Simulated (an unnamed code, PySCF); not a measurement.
System: HTe, net charge 1, triplet state. 
Geometry from a B3LYP-D3(BJ)/def2-TZVP (unnamed code) optimisation:
SMILES: [TeH+]
```xyz
2

Te     0.0000     0.0000    -0.0316
H      0.0000     0.0000     1.6435
```
Charge +1, spin multiplicity 3.

Total electronic energies in hartree. Cores are frozen in MP2, double hybrids, RPA and coupled cluster. Open shells: UHF or UKS. Spin-orbit coupling is left out. The frozen core is the preceding noble-gas configuration, with the filled d and f shells of earlier blocks. In def2 rows, elements after Kr have scalar-relativistic effective core potentials. CBS(X,Y): correlation extrapolated as X^-3; Hartree-Fock from the larger set. [CCSD(T)-MP2]/basis is that difference in the basis named.

| level | program | energy (Eh) |
|---|---|---|
| M06-L-D4/def2-TZVPD | PySCF + dftd4 | -268.44165 |
| B3LYP-D3(BJ)/def2-TZVPD | unnamed code + dftd3 | -268.35827 |
| PBE0/def2-SVP | unnamed code | -268.26796 |
| TPSSh/def2-TZVPD | PySCF | [?] |
| MP2/def2-QZVPP | unnamed code | -267.38413 |
| CCSD/def2-SVPD | unnamed code | [?] |
| CCSD(T)/def2-QZVPP | unnamed code | [?] |
| RI-MP2/CBS(def2-TZVPPD,def2-QZVPPD)+[CCSD(T)-MP2]/def2-TZVPPD | unnamed code | -267.4133 |
| CCSD(T)/CBS(def2-TZVPPD,def2-QZVPPD) | unnamed code | -267.4120 |

**Question.** Some entries are withheld; supply them.

**Answer.** 
- TPSSh/def2-TZVPD, energy (Eh): -268.18474
- CCSD/def2-SVPD, energy (Eh): -267.36168
- CCSD(T)/def2-QZVPP, energy (Eh): -267.40632
